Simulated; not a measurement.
Neutral berkelium, configuration [Xe] 4f14 5d10 5f11 6p6 7s2 (not the ground configuration). Calculated with a radial shooting solver on a logarithmic mesh with Libxc functionals: scalar-relativistic Kohn-Sham, BP86, spin-polarised, spherical densities, finite nucleus; open shells are filled with parallel spins first (spin-orbit coupling, left out, can overturn this in heavy ions); Fermi nuclear charge, rms radius 5.82 fm (estimated from 0.836 A^(1/3) + 0.57 fm).

Normalised radial functions P(r) = r R(r), r in bohr:

```
   r/bohr * 6p down, o 5f up (the largest magnitude, 0.95, reaches the edge; | marks zero, & curves that meet)
0.0007114                             &
0.0009797                             &
  0.00136                             &
 0.001873                             &
 0.002579                             &
 0.003552                             o*
 0.004892                             o*
 0.006791                             o*
 0.009352                             o *
  0.01288                             o  *
  0.01774                             o   *
  0.02442                             o    *
  0.03363                             o   *
  0.04669                             |o*
   0.0643                           * | o
  0.08855                       *     |    o
   0.1219                        *    |       o
   0.1679                             | *          o
   0.2331                             |        *    o
    0.321                             |   *   o
   0.4421                    *   o    |
   0.6088         o       *           |
   0.8384  o                          |  *
    1.164    o                        |                    *
    1.603           o                 |                        *
    2.207                   o         |                *
     3.04                        o    |      *
    4.186                           o | *
    5.811                            o*
    8.003                             &
    11.02                             &
```

6p down: eigenvalue -23.629 eV, 4 radial nodes at r = 0.0554, 0.157, 0.359, 0.804 bohr, <r> = 1.70 bohr, 90 % of the charge inside 2.47 bohr. 5f up: eigenvalue -4.196 eV, 1 radial node at r = 0.393 bohr, <r> = 1.26 bohr, 90 % of the charge inside 2.06 bohr.

The calculation behind this took 0.45 s of wall time on one thread (processor not recorded).
